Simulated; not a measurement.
Reactions of CH5ClNSTa (`[CH3][Ta]([NH2])(=[S])[Cl]`).

Calculated with an electronic-structure code (gas phase, PBE0-D4/def2-TZVP geometries, no zero-point term in ΔE). CBS: MP2 limit from def2 TZ/QZ plus the TZ coupled-cluster correction, frozen cores. This one scheme is used for every species. def2 core potentials past Kr. For Ge, Ta outer-core shells are correlated without core-valence functions, which leaves a few kJ/mol of doubt a bond. Scalar relativity is left out up to krypton. Each species was taken in one conformer, which may not be the lowest.

Question: Order these by ΔE at CCSD(T)/CBS, lowest first. (Best estimate.)
A. `[CH3][Ta]([NH2])(=[S])[Cl]` + NH₃ → `[NH2][Ta]([NH2])(=[S])[Cl]` + CH₄
B. `[CH3][Ta]([NH2])(=[S])[Cl]` + `CB(Cl)O[SiH3]` → `[NH2][Ta](=[S])([Cl])[Cl]` + `CB(C)O[SiH3]`
C. `[CH3][Ta]([NH2])(=[S])[Cl]` + `[F][GeH2][SiH2]Cl` → `[CH3][Ta]([F])(=[S])[Cl]` + `[NH2][GeH2][SiH2]Cl`
D. `[CH3][Ta]([NH2])(=[S])[Cl]` + HCl → `[CH3][Ta](=[S])([Cl])[Cl]` + NH₃
E. `[CH3][Ta]([NH2])(=[S])[Cl]` + `NC1=C(F)C1` → `[NH2][Ta]([NH2])(=[S])[Cl]` + `CC1=C(F)C1`
F. `[CH3][Ta]([NH2])(=[S])[Cl]` + H₂O → `[NH2][Ta]([OH])(=[S])[Cl]` + CH₄
G. `[CH3][Ta]([NH2])(=[S])[Cl]` + `O[CH2][Al]([OH])[Cl]` → `[NH2][Ta]([OH])(=[S])[Cl]` + `C[CH2][Al]([OH])[Cl]`
H. `[CH3][Ta]([NH2])(=[S])[Cl]` + HCl → `[NH2][Ta](=[S])([Cl])[Cl]` + CH₄

Answer: G (-2.22 eV), H (-1.81 eV), F (-1.55 eV), E (-1.35 eV), A (-1.08 eV), B (-0.74 eV), D (-0.61 eV), C (-0.13 eV).

Largest T1 diagnostic: 0.020, for `[NH2][Ta]([OH])(=[S])[Cl]`.

Wall times of runs on species here (2 to 14 atoms): PBE0-D4/def2-TZVP relaxation (18 runs), 0.65 s to 5 min each on 2 to 4 threads, plus one NVIDIA H100 GPU for one of the runs; PBE0-D4/def2-TZVP vibrational analysis (16 runs), 0.8 s to 5.7 min each on 2 to 4 threads, plus one NVIDIA H100 GPU for one of the runs. They ran on various AMD EPYC, Arm Neoverse and Intel Xeon processors (where recorded). Some hosts and some GPUs were shared, and the program was a development build.
